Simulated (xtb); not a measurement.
C2H3O3, charge -1, singlet, from a rough starting geometry (a state made from the parent by changing its charge); GFN2-xTB (xtb).

Here is a job for xtb.
```
$ xtb mol.xyz --gfn 2 --chrg -1 --opt vtight --json

# file mol.xyz
8

C     -1.07169055    -0.15667013    -0.06550330
O      0.18451634    -0.74888920    -0.23351509
C      1.46266808     0.02101300     0.00794195
O      2.38768942    -0.54660820    -0.10966695
O      1.19369611     1.24146723     0.34837036
H     -0.91527656     0.98354459     0.17807021
H     -1.51813592    -0.56613582     0.80034460
H     -1.63726182    -0.25812533    -0.94588431
```

It wrote (shortened):

```
   ID    Z sym.   atoms
    1    6 C      1, 3
    2    8 O      2, 4, 5
    3    1 H      6-8

           -------------------------------------------------
          |                Calculation Setup                |
           -------------------------------------------------

           -------------------------------------------------
          |                 G F N 2 - x T B                 |
           -------------------------------------------------

          ...................................................
          :                      SETUP                      :
          :.................................................:
          :  # basis functions                  23          :
          :  # atomic orbitals                  23          :
          :  # shells                           13          :
          :  # electrons                        30          :
          :  max. iterations                   250          :
          :  Hamiltonian                  GFN2-xTB          :
          :  restarted?                      false          :
          :  GBSA solvation                  false          :
          :  PC potential                    false          :
          :  electronic temp.          300.0000000     K    :
          :  accuracy                    1.0000000          :
          :  -> integral cutoff          0.2500000E+02      :
          :  -> integral neglect         0.1000000E-07      :
          :  -> SCF convergence          0.1000000E-05 Eh   :
          :  -> wf. convergence          0.1000000E-03 e    :
          :  Broyden damping             0.4000000          :
          :  net charge                         -1          :
          :  unpaired electrons                  0          :
          ...................................................

 iter      E             dE          RMSdq      gap      omega  full diag
   1    -18.3162654 -0.183163E+02  0.644E+00    8.11       0.0  T
   2    -18.3982412 -0.819758E-01  0.296E+00    6.51       1.0  T
   3    -18.3995906 -0.134935E-02  0.152E+00    6.70       1.0  T
   4    -18.4001628 -0.572251E-03  0.241E-01    6.50       1.0  T
   5    -18.4003425 -0.179670E-03  0.117E-01    6.60       1.0  T
   6    -18.4003497 -0.716384E-05  0.504E-02    6.58       1.0  T
   7    -18.4003513 -0.166570E-05  0.864E-03    6.58       4.1  T
   8    -18.4003514 -0.663460E-07  0.327E-03    6.58      10.8  T
   9    -18.4003514 -0.126694E-07  0.795E-04    6.58      44.4  T
[...]
 * total energy  :   -18.2639769 Eh     change       -0.2104240E-02 Eh
 * total energy  :   -18.2622966 Eh     change        0.1680372E-02 Eh
 * total energy  :   -18.2649853 Eh     change       -0.2688705E-02 Eh
 * total energy  :   -18.2650112 Eh     change       -0.2593621E-04 Eh
 * total energy  :   -18.2650248 Eh     change       -0.1363947E-04 Eh
 * total energy  :   -18.2650363 Eh     change       -0.1147701E-04 Eh
 * total energy  :   -18.2650434 Eh     change       -0.7092958E-05 Eh
 * total energy  :   -18.2650492 Eh     change       -0.5752551E-05 Eh
 * total energy  :   -18.2650504 Eh     change       -0.1221066E-05 Eh
 * total energy  :   -18.2650515 Eh     change       -0.1115578E-05 Eh
 * total energy  :   -18.2650517 Eh     change       -0.1715379E-06 Eh
 * total energy  :   -18.2650517 Eh     change       -0.1444037E-07 Eh
   *** GEOMETRY OPTIMIZATION CONVERGED AFTER 14 ITERATIONS ***
         :: total energy             -18.265051693401 Eh    ::
[...]
     1   6 C        3.631     0.077    19.681     6.387
     2   8 O        1.691    -0.423    21.287     6.229
     3   6 C        2.559     0.484    19.013     7.128
     4   8 O        0.856    -0.566    25.287     6.742
     5   8 O        0.856    -0.588    25.836     6.815
     6   1 H        0.923     0.038     2.474     2.460
     7   1 H        0.923    -0.011     3.264     2.825
     8   1 H        0.923    -0.011     3.264     2.825

 Mol. C6AA /au·bohr⁶  :        818.422930
 Mol. C8AA /au·bohr⁸  :      17175.986513
 Mol. α(0) /au        :         41.410842

Wiberg/Mayer (AO) data.
largest (>0.10) Wiberg bond orders for each atom

 ---------------------------------------------------------------------------
     #   Z sym  total        # sym  WBO       # sym  WBO       # sym  WBO
 ---------------------------------------------------------------------------
     1   6 C    3.973 --     2 O    1.028     7 H    0.977     8 H    0.977
                             6 H    0.964
     2   8 O    2.057 --     1 C    1.028     3 C    0.801
     3   6 C    3.919 --     4 O    1.562     5 O    1.539     2 O    0.801
     4   8 O    1.885 --     3 C    1.562     5 O    0.211
     5   8 O    1.876 --     3 C    1.539     4 O    0.211
     6   1 H    0.999 --     1 C    0.964
     7   1 H    1.000 --     1 C    0.977
     8   1 H    1.000 --     1 C    0.977
 ---------------------------------------------------------------------------

Topologies differ in total number of bonds
Writing topology from bond orders to xtbtopo.mol

molecular dipole:
                 x           y           z       tot (Debye)
 q only:       -2.932      -0.036      -0.008
   full:       -3.226      -0.018      -0.004       8.201
molecular quadrupole (traceless):
                xx          xy          yy          xz          yz          zz
 q only:       -8.798      -0.095       1.092      -0.028      -1.588       7.705
  q+dip:      -10.665       0.940       0.643       0.204      -2.251      10.022
   full:      -10.368       0.752       0.220       0.161      -2.383      10.147

optimized geometry written to: xtbopt.xyz

           -------------------------------------------------
          | TOTAL ENERGY              -18.265051693401 Eh   |
          | GRADIENT NORM               0.000033275607 Eh/α |
          | HOMO-LUMO GAP               6.405707296501 eV   |
           -------------------------------------------------

normal termination of xtb
```
